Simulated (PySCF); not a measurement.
Isomers of C3H12N2Si.

All values: PBE0/pcSseg-1 (PySCF) at GFN2-xTB geometries, gas phase, one conformer each.

Problem. Rank by dipole moment, highest first.
A. `[CH3:1][N:2]([NH2:3])[SiH:4]([CH3:5])[CH3:6]` with C1–N2–N3–H 63° and -55°, C1–N2–Si4–C5 -166°
B. `[CH3:1][CH2:2][CH2:3][NH:4][NH:5][SiH3:6]` with C1–C2–C3–N4 -62°, C2–C3–N4–N5 179°, C3–N4–N5–Si6 64°
C. `[CH3:1][NH:2][NH:3][SiH:4]([CH3:5])[CH3:6]` with C1–N2–N3–Si4 -65°, N2–N3–Si4–C5 -49°
D. `[CH3:1][CH2:2][N:3]([SiH3:4])[NH:5][CH3:6]` with C1–C2–N3–Si4 -83°, C2–N3–N5–C6 -107°

Solution. A (1.71 D), B (0.92 D), C (0.75 D), D (0.57 D).

Problem. Rank by the lowest Hirshfeld charge on any atom, lowest value first.
A. `[CH3:1][NH:2][NH:3][SiH:4]([CH3:5])[CH3:6]` with C1–N2–N3–Si4 -65°, N2–N3–Si4–C5 -49°
B. `[CH3:1][NH:2][SiH2:3][N:4]([CH3:5])[CH3:6]` with C1–N2–Si3–N4 178°, N2–Si3–N4–C5 165°
C. `[CH3:1][CH2:2][N:3]([SiH3:4])[NH:5][CH3:6]` with C1–C2–N3–Si4 -83°, C2–N3–N5–C6 -107°
D. `[CH3:1][CH2:2][CH2:3][NH:4][NH:5][SiH3:6]` with C1–C2–C3–N4 -62°, C2–C3–N4–N5 179°, C3–N4–N5–Si6 64°
E. `[CH3:1][CH2:2][N:3]([CH3:4])[NH:5][SiH3:6]` with C1–C2–N3–C4 173°, C2–N3–N5–Si6 -70°

Solution. B (-0.242 e), A (-0.219 e), D (-0.209 e), E (-0.192 e), C (-0.137 e).

All values together:

| SMILES | μ (D) | HOMO (eV) | LUMO (eV) | lowest IAO charge (e) | highest IAO charge (e) | lowest Hirshfeld charge (e) | highest Hirshfeld charge (e) |
| --- | --- | --- | --- | --- | --- | --- | --- |
| CCNN(C)[SiH3] | 0.56 | -5.83 | 0.62 | -0.442 (N) | +0.726 (Si) | -0.138 (N) | +0.335 (Si) |
| CNN[SiH](C)C | 0.75 | -6.10 | 1.16 | -0.733 (C) | +1.022 (Si) | -0.219 (C) | +0.389 (Si) |
| CN(N)[SiH](C)C | 1.71 | -6.35 | 1.27 | -0.732 (C) | +1.048 (Si) | -0.222 (C) | +0.392 (Si) |
| CCN([SiH3])NC | 0.57 | -6.37 | 0.77 | -0.434 (N) | +0.708 (Si) | -0.137 (N) | +0.329 (Si) |
| CCCNN[SiH3] | 0.92 | -6.25 | 0.61 | -0.589 (N) | +0.724 (Si) | -0.209 (N) | +0.335 (Si) |
| CCN(C)N[SiH3] | 0.53 | -6.32 | 0.68 | -0.597 (N) | +0.714 (Si) | -0.192 (N) | +0.336 (Si) |
| CN[SiH2]N(C)C | 0.71 | -6.21 | 1.04 | -0.682 (N) | +1.005 (Si) | -0.242 (N) | +0.382 (Si) |

Conformers: `[CH3:1][CH2:2][NH:3][N:4]([CH3:5])[SiH3:6]` with C1–C2–N3–N4 69°, C2–N3–N4–C5 99°; `[CH3:1][NH:2][NH:3][SiH:4]([CH3:5])[CH3:6]` with C1–N2–N3–Si4 -65°, N2–N3–Si4–C5 -49°; `[CH3:1][N:2]([NH2:3])[SiH:4]([CH3:5])[CH3:6]` with C1–N2–N3–H 63° and -55°, C1–N2–Si4–C5 -166°; `[CH3:1][CH2:2][N:3]([SiH3:4])[NH:5][CH3:6]` with C1–C2–N3–Si4 -83°, C2–N3–N5–C6 -107°; `[CH3:1][CH2:2][CH2:3][NH:4][NH:5][SiH3:6]` with C1–C2–C3–N4 -62°, C2–C3–N4–N5 179°, C3–N4–N5–Si6 64°; `[CH3:1][CH2:2][N:3]([CH3:4])[NH:5][SiH3:6]` with C1–C2–N3–C4 173°, C2–N3–N5–Si6 -70°; `[CH3:1][NH:2][SiH2:3][N:4]([CH3:5])[CH3:6]` with C1–N2–Si3–N4 178°, N2–Si3–N4–C5 165°.

Run times: 7 timed runs behind this (PBE0/pcSseg-1 NMR shielding; inputs of 18 atoms) took 21 to 84 s of wall time each (median 56 s), on one thread of Arm Neoverse N1 (where recorded). Some hosts were shared with other jobs.
